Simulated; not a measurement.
Series ScX3: r2SCAN-D4/def2-TZVP single points on relaxed structures, gas phase. A dash marks a value that wasn't run or was left out as unsound. The structures are stationary points that may keep the symmetry of their start. Remarks come from the PBE and PBE0 runs and from stability tests at other levels; not every state was tested. HOMO above LUMO (over both spins in singlets and doublets, within one spin in higher multiplets; at PBE or PBE0), or a gap under 0.15 eV within one spin, warns that the state may not be the lowest or that an electron is smeared out.

```
       species  atoms    state           geometry  HOMO (eV)  LUMO (eV)  gap (eV)  vertical IE (eV)  vertical triplet (eV)  point group (within 0.1 Å)                                                                                                                                                                     remarks
         ScBr3      4  singlet   PBE0-D4/def2-SVP      -7.68      -4.06      3.62             10.15                   3.67                         D3h                                                                                                                                                                           –
         ScCl3      4  singlet  B3LYP-D4/def2-SVP      -8.26      -4.02      4.24             10.93                   4.28                         D3h                                                                                                                                                                           –
ScMe3 (C3H9Sc)     13  singlet   PBE0-D4/def2-SVP      -5.65      -2.42      3.23              8.31                      –                           –  gap within one spin near zero at PBE or PBE0 (+1 doublet), HOMO above LUMO (+1 doublet), gap within one spin near zero at PBE or PBE0 (triplet), HOMO above LUMO (triplet)
```

The gap (eV) runs from 3.23 (ScMe3) to 4.24 (ScCl3). The vertical IE (eV) runs from 8.31 (ScMe3) to 10.93 (ScCl3).

Wall-clock times, where recorded: PBE0-D4/def2-TZVP single point (3 runs, 4 to 13 atoms), 1.9 to 7.5 s each on 2 to 4 threads; B3LYP-D4/def2-SVP relaxation (4 atoms), 7.5 s on 2 threads; r2SCAN-D4/def2-TZVP single point (8 runs, 4 to 13 atoms), 2.7 to 29 s each on 2 to 4 threads; PBE0-D4/def2-SVP relaxation (2 runs, 4 to 13 atoms), 16 to 28 s each on 4 threads. They ran on various AMD EPYC and Intel Xeon processors. Launch command of the longest: `dft run in.yaml --threads 4 --pin off --events-out ev --progress --plain --max-ram 3916MiB`. This isn't a like-for-like benchmark. The hosts were shared, so the times are rough. The program was a development build.
